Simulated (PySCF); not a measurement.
# Electric field gradients and quadrupole coupling constants

Species: C5H8O2S.
Z-matrix (Å and degrees, PBE0-D3(BJ)/def2-SVP geometry), rows numbered from 1:
```
C 
C   1  1.3406
C   2  1.4498  1  122.85
C   3  1.3405  2  124.70  1  -179.49
S   4  1.7674  3  119.36  2   175.80
C   5  1.7843  4  104.25  3   115.09
O   5  1.4623  4  108.20  3     0.88
O   5  1.4595  4  107.47  3  -131.37
H   1  1.0943  2  121.23  3     0.06
H   1  1.0922  2  121.53  3   179.92
H   2  1.0955  1  119.90  3  -179.87
H   3  1.0972  2  118.17  1    -0.08
H   4  1.0938  3  124.93  2     0.96
H   6  1.0974  5  109.32  4    59.55
H   6  1.0989  5  105.03  4   177.61
H   6  1.0968  5  109.49  4   -63.49
```

Field gradients from the PBE0/pcSseg-1 density (PySCF, non-relativistic), principal values in atomic units, ordered |Vxx| ≤ |Vyy| ≤ |Vzz|:

```json
{"atom": "S5", "Vxx": "-0.0014", "Vyy": "-0.1274", "Vzz": "0.1289"}
{"atom": "O7", "Vxx": "-0.6504", "Vyy": "-0.8297", "Vzz": "1.4801"}
{"atom": "O8", "Vxx": "-0.6231", "Vyy": "-0.8491", "Vzz": "1.4722"}
```

Find the asymmetry η = (Vxx − Vyy)/Vzz and the couplings χ = eQV/h (234.96 MHz × Q in barn × V in au), with Q(33S) = −0.0678 b, Q(17O) = −0.0256 b.

| atom | environment | nucleus | η | χzz (MHz) | χxx (MHz) | χyy (MHz) |
| --- | --- | --- | --- | --- | --- | --- |
| S5 | sulfonyl sulfur | 33S | 0.98 | -2.053 | 0.023 | 2.030 |
| O7 | sulfonyl oxygen | 17O | 0.12 | -8.90 | 3.91 | 4.99 |
| O8 | sulfonyl oxygen | 17O | 0.15 | -8.86 | 3.75 | 5.11 |

At S5 η is above 0.9: Vyy and Vzz are nearly equal in size and opposite in sign, so a small change could swap them and flip the sign of χzz. The tensor is traceless: Vxx + Vyy + Vzz = 0.

What is Vzz at O8 in SI units (1 au = 9.71736 × 10²¹ V/m²)?

1.4722 au = 14.306 × 10²¹ V/m².

And the gradient at the other heavy atoms, for which no coupling is worked out here?

| atom | environment | Vzz (au) | η |
| --- | --- | --- | --- |
| C1 | terminal =CH2 carbon | 0.370 | 0.29 |
| C2 | alkene CH carbon | 0.303 | 0.56 |
| C3 | alkene CH carbon | 0.435 | 0.23 |
| C4 | alkene CH carbon | -0.226 | 0.15 |
| C6 | S-methyl carbon | 0.197 | 0.05 |

Were the hydrogens deuterons (Q(2H) = 0.00286 b), χzz would run from 191 kHz (H12) to 205 kHz (H10).

Isolated species at its PBE0-D3(BJ)/def2-SVP geometry (one conformer only). A larger basis could move these couplings by a tenth or more.

The run behind these numbers computed NMR shieldings as well. On one thread of an Arm Neoverse V1 (shared host), this took 24 s.
